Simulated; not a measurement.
cis-NiBr2(en)2 (C4H16Br2N4Ni), 27 atoms. Hardware: 2 threads of AMD EPYC 7R13 on a shared host and a share (18 GiB) of an NVIDIA H100 80GB HBM3.

Correlated methods freeze 31 core orbitals; core or outer-core shells of Br, Ni are correlated, in sets that lack core-valence functions. Single mean-field runs in def2-TZVP are fitted with def2-universal-jkfit.

Question: How many basis functions does each of these runs have, and roughly what does it cost? PBE0-D4/def2-TZVP, charge 0 triplet, energy, from earlier orbitals; MP2/def2-TZVP, charge 0 triplet, energy, from earlier orbitals; RPA@PBE/def2-TZVP, charge 0 triplet, energy, from earlier orbitals; PBE0-D4/def2-SVP, charge 0 triplet, energy, from earlier orbitals; r2SCAN-D4/def2-TZVP, charge 0 triplet, energy, from earlier orbitals; B3LYP-D4/def2-TZVP, charge 0 triplet, energy, from earlier orbitals; r2SCAN-D4/def2-SVP, charge 0 triplet, relaxation, 7 steps; PBE-D4/def2-SVP, charge 0 triplet, energy with a search over starts; PBE-D4/def2-TZVP, charge 0 triplet, energy and forces, from earlier orbitals; PBE-D4/def2-SVP, charge 0 triplet, energy, from earlier orbitals.

Answer: Other jobs shared the machine, so times can vary by a factor of up to 3.

```tsv
run	functions	fitting or Cholesky vectors	wall time	peak host memory (GiB)
PBE-D4/def2-SVP, charge 0 triplet, energy, from earlier orbitals	287	3330	3.5 s	1
PBE0-D4/def2-SVP, charge 0 triplet, energy, from earlier orbitals	287	2938	3.9 s	1
B3LYP-D4/def2-TZVP, charge 0 triplet, energy, from earlier orbitals	485	1692	4 s	1.1
PBE-D4/def2-SVP, charge 0 triplet, energy with a search over starts	287	3330	4.7 s	1
PBE-D4/def2-TZVP, charge 0 triplet, energy and forces, from earlier orbitals	485	1692	5.5 s	1.1
PBE0-D4/def2-TZVP, charge 0 triplet, energy, from earlier orbitals	485	1692	5.5 s	1.1
r2SCAN-D4/def2-TZVP, charge 0 triplet, energy, from earlier orbitals	485	1692	6 s	1.2
MP2/def2-TZVP, charge 0 triplet, energy, from earlier orbitals	485	3488	6 s	1.1
RPA@PBE/def2-TZVP, charge 0 triplet, energy, from earlier orbitals	485	3488	8 s	3
r2SCAN-D4/def2-SVP, charge 0 triplet, relaxation, 7 steps	287	3330	34 s	1
```
